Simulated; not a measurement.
`C[O][GaH][OH]` + `N#CCCO` → `COCCC#N` + `[OH][GaH][OH]`  (substitution at a C–O bond)

Isolated molecules relaxed with PBE0-D4/def2-TZVP; ΔE leaves out vibrations. CCSD(T)/CBS is the MP2 limit (def2-TZVPP, def2-QZVPP) plus CCSD(T) − MP2 in def2-TZVPP, frozen cores. For Ga outer-core shells are correlated without core-valence functions, which leaves a few kJ/mol of doubt a bond. Scalar relativity is left out up to krypton. Each species was taken in one conformer, which may not be the lowest.

| species | MP2/def2-QZVPP energy (Eh) |
| --- | --- |
| `C[O][GaH][OH]` | -2115.11469 |
| `N#CCCO` | -246.90400 |
| `COCCC#N` | -286.12084 |
| `[OH][GaH][OH]` | -2075.90513 |

(1) Work out ΔE.

Largest T1 diagnostic among the species: 0.015.

Answers

(1) ΔE = (-286.12084) + (-2075.90513) − (-2115.11469) − (-246.90400) = -0.00728 Eh = -19.1 kJ/mol. CCSD(T)/CBS gives -17.0 kJ/mol.

In def2-TZVPP, CCSD(T) changes the Hartree–Fock value by −4.8 kJ/mol (the triples alone add −0.8 kJ/mol) and MP2 changes it by −6.9 kJ/mol.

Wall times of runs on species here: PBE0-D4/def2-TZVP vibrational analysis (3 runs), 31 s to 2.4 min each. They ran on 2 to 4 threads of AMD EPYC 7R13 or Arm Neoverse V1 (where recorded), plus one NVIDIA H100 GPU for one of the runs. Some shared hosts and GPUs; development build.
